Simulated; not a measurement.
Values are calculated unless marked as measured or tabulated.
Kinetic energies: the exact non-interacting value of the Kohn-Sham orbitals and orbital-free approximations, as 100 (|E| - |E exact|)/|E exact|, negative where the magnitude is too small. Species: Am+ [Rn] 5f7 7s1; Rf4+ [Rn] 5f14; Eu [Xe] 4f7 6s2; Ge4+ [Ar] 3d10; Ge3+ [Ar] 3d10 4s1. Level of theory: non-relativistic Kohn-Sham, LDA (Slater exchange, Perdew-Wang correlation), spin-polarised, spherical densities, point nucleus (a radial shooting solver on a logarithmic mesh with Libxc functionals). Every spin shell is full or empty, so the densities are truly spherical. Functionals are evaluated on that one density, not self-consistently.

exact (hartree): Am+ 27682.3; Rf4+ 34319.1; Eu 10415.5; Ge4+ 2068.06; Ge3+ 2069.74
Thomas-Fermi: Am+ -4.35; Rf4+ -4.23; Eu -5.02; Ge4+ -6.19; Ge3+ -6.19
von Weizsacker: Am+ -66.61; Rf4+ -67.62; Eu -61.54; Ge4+ -51.69; Ge3+ -51.73
TF + vW: Am+ +29.04; Rf4+ +28.15; Eu +33.44; Ge4+ +42.12; Ge3+ +42.09
TF + vW/9: Am+ -0.64; Rf4+ -0.63; Eu -0.74; Ge4+ -0.82; Ge3+ -0.82
LC94: Am+ +0.04; Rf4+ +0.04; Eu -0.02; Ge4+ -0.06; Ge3+ -0.06
revAPBEK: Am+ +0.18; Rf4+ +0.17; Eu +0.18; Ge4+ +0.25; Ge3+ +0.25
Perdew 92: Am+ -0.64; Rf4+ -0.62; Eu -0.74; Ge4+ -0.81; Ge3+ -0.81
Thakkar: Am+ -0.81; Rf4+ -0.84; Eu -0.73; Ge4+ -0.54; Ge3+ -0.54
Pearson: Am+ -0.78; Rf4+ -0.76; Eu -0.93; Ge4+ -1.23; Ge3+ -1.22
LKT: Am+ +14.92; Rf4+ +14.42; Eu +17.45; Ge4+ +22.83; Ge3+ +22.79
PG1: Am+ +11.61; Rf4+ +11.21; Eu +13.64; Ge4+ +18.08; Ge3+ +18.04
DePristo-Kress: Am+ -0.19; Rf4+ -0.20; Eu -0.21; Ge4+ -0.16; Ge3+ -0.16
Ernzerhof: Am+ -0.45; Rf4+ -0.45; Eu -0.50; Ge4+ -0.44; Ge3+ -0.45

Run times: 5 timed runs behind this needed 0.23 to 0.48 s of wall time each (median 0.38 s), on one thread (processor not recorded).
